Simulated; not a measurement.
CH4O2SSi can be A, `O[Si]1(S)CO1`, or B, `O=C[SiH](O)S`.

Gas-phase electronic energies from the program, PBE0-D4/def2-TZVP geometries. CBS: MP2 limit from def2 TZ/QZ plus the TZ coupled-cluster correction, frozen cores. DFT in def2-TZVPP. B3LYP here is the variant with VWN-RPA as its local correlation; programs differ in this. Each species was taken in one conformer, which may not be the lowest.

A:

```xyz
9

O    -1.7852   -0.2105    0.9199
Si   -0.2384   -0.0824    0.4400
S     0.8049    0.3389    2.2130
C     0.3219    0.2729   -1.2285
O     0.3716   -1.1293   -0.6616
H    -2.4231   -0.5321    0.2797
H     1.9865    0.3455    1.5720
H     1.3151    0.6557   -1.4548
H    -0.3532    0.3413   -2.0798
```

B:

Z-matrix (Å, degrees):
```
Si
C 1 1.922
S 1 2.125 2 109.0
O 1 1.632 2 103.1 3 123.0
H 1 1.480 2 113.0 3 -115.4
O 2 1.210 1 117.8 3 -116.3
H 2 1.113 1 122.6 3 61.3
H 3 1.345 1 94.3 2 55.3
H 4 0.965 1 112.2 2 -5.7
```

Problem. Which isomer does CCSD(T)/CBS put lower? Give the gap. (An estimate is asked.)

Solution. Computed: A, by 41.7 kJ/mol.

Problem. Give E(B) − E(A) in kJ/mol with B3LYP-D4, PBE-D4, B3LYP, MP2/def2-TZVPP, PBE0-D4, CCSD(T)/def2-TZVPP, CCSD/def2-TZVPP. (Estimate.)

Solution. The program gave: B3LYP-D4 30.0, PBE-D4 36.6, B3LYP 29.5, MP2/def2-TZVPP 49.3, PBE0-D4 43.3, CCSD(T)/def2-TZVPP 38.1, CCSD/def2-TZVPP 37.8. None reverses the order clearly.

Largest T1 diagnostic: 0.014.

From PBE to PBE0 (25 % exact exchange), in def2-TZVPP and without D4, E(B) − E(A) moves by +6.8 kJ/mol. In def2-TZVPP, CCSD(T) changes the Hartree–Fock value by +21.7 kJ/mol (the triples alone add +0.3 kJ/mol) and MP2 changes it by +32.9 kJ/mol.

Wall-clock times of runs on species here (9 atoms): PBE-D4/def2-TZVPP single point (2 runs), 1.6 to 2.4 s each; PBE0-D4/def2-TZVPP single point (2 runs), 2 to 3.2 s each; B3LYP-D4/def2-TZVPP single point (2 runs), 2.9 to 5.5 s each; PBE0-D4/def2-TZVP relaxation (2 runs), 26 to 48 s each; CCSD(T)/def2-TZVPP single point (2 runs), 59 s to 1.9 min each. They ran on 4 threads of AMD EPYC 7R43 or Intel Xeon Platinum 8488C. The hosts were shared with other jobs. The program was a development build.
